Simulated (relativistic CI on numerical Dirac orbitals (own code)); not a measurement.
Computed by Dirac-Coulomb-Breit CI, separate exchange-only KLI orbitals for each configuration, QED by a radiative potential, unscaled Slater integrals (own radial code, finite nucleus).

The strongest absorption lines from the ground level of an ion, among the configurations computed and to levels below about 38300 eV (vacuum wavelength in nm, gf): 0.03996 (0.49), 0.03998 (0.87), 0.03999 (1.6), 0.04268 (0.41), 0.04339 (0.56), 0.05652 (2.1), 0.11929 (1.2), 0.11933 (0.3).

(1) Which ion is it?
A. Md⁹⁴⁺
B. Mt¹⁰⁴⁺
C. Mt¹⁰²⁺
D. Mt¹⁰⁰⁺

Answers

(1) C. Mt¹⁰²⁺ has 7 electrons and the ground level 2s2 2p3 2P°_3/2; the strongest line goes to 2s2 2p2 3d 2D_5/2. The pattern of lines fixes the number of electrons, and along that sequence the line energies rise steadily with the charge (about as its square where n changes within one kind of shell, about linearly where n is kept but much faster in heavy ions where fine structure, which grows about as Z⁴, sets the gap, and irregularly where shells cross), which fixes Z. Configurations outside the model, such as inner-shell arrays, can give stronger lines. At this charge energies of transitions that change n are usually good to better than 1 %, and those within a shell (Δn = 0) to a few per cent.

LS names give the leading component of a level, which can be under half, so a name can repeat, a term be missing and a line seem to break the LS rules.

Cost: the calculation behind this took 0.45 s on one thread (processor not recorded).
